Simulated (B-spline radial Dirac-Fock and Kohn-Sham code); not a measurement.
Elastic scattering of 21.9 keV positrons by the Ra atom

These are calculated numbers from a B-spline atomic structure program; the model is relativistic (Dirac) partial waves in the static field of the Dirac-Fock atom, without polarisation or absorption potentials.

| θ (°) | dσ/dΩ (a₀²/sr) |
| --- | --- |
| 5 | 13.3 |
| 10 | 1.65 |
| 15 | 0.467 |
| 20 | 0.189 |
| 25 | 0.0949 |
| 30 | 0.0531 |
| 35 | 0.0320 |
| 40 | 0.0205 |
| 45 | 0.0138 |
| 50 | 0.00970 |
| 55 | 0.00706 |
| 60 | 0.00531 |
| 65 | 0.00410 |
| 70 | 0.00324 |
| 75 | 0.00261 |
| 80 | 0.00214 |
| 85 | 0.00178 |
| 90 | 0.00151 |
| 95 | 0.00129 |
| 100 | 0.00112 |
| 105 | 0.000987 |
| 110 | 0.000876 |
| 115 | 0.000786 |
| 120 | 0.000712 |
| 125 | 0.000651 |
| 130 | 0.000600 |
| 135 | 0.000558 |
| 140 | 0.000524 |
| 145 | 0.000495 |
| 150 | 0.000472 |
| 155 | 0.000453 |
| 160 | 0.000438 |
| 165 | 0.000427 |
| 170 | 0.000420 |
| 175 | 0.000415 |

The total elastic cross section is 2.71 a₀², the first transport cross section 0.0352 a₀² and the second, weighted with (3/2) sin²θ, 0.0789 a₀². The mean deflection is ⟨1 − cos θ⟩ = 0.0130, and 0.18 % of the collisions scatter beyond 90°.

Phase shifts modulo π (rad) for κ = −1 to −5: -1.494, -0.468, 0.208, 0.682, 1.035.
